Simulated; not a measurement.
Basis-set extrapolation for C2H7BSi (`[SiH3]B1CC1`) (PBE0-D4/def2-TZVP geometry, frozen core, the Gaussian-basis code of the program). Multiplicity 1, RHF reference.

```csv
,def2-TZVPP,def2-QZVPP
HF,-393.409100,-393.422667
MP2 correlation,-0.558001,-0.594284
CCSD(T) correlation,-0.634330,not run
```

Energies in hartree. Use E(X) = E(∞) + A·exp(−7.88·√X) for Hartree–Fock and E(X) = E(∞) + B·X^(−2.97) for correlation, with X = 3 and 4, and add CCSD(T) minus MP2 of the smaller set to the MP2 limit.

Problem. What is the CCSD(T) energy at the basis-set limit?

Solution. HF limit: -393.422667 + (-0.013567) × 0.13774 = -393.42454. MP2 limit: -0.594284 + (-0.036283) × 0.74074 = -0.62116. Higher-order term: -0.634330 − (-0.558001) = -0.07633. Total: -394.12203 hartree, 49.3 kcal/mol below CCSD(T)/def2-TZVPP.

Wall times of runs on this molecule (11 atoms): PBE0-D4/def2-TZVPP single point, 4.2 s; CCSD(T)/def2-TZVPP single point, 8.3 min. They ran on 2 threads of Arm Neoverse V1. The hosts were shared, so the times are rough. The program was a development build.
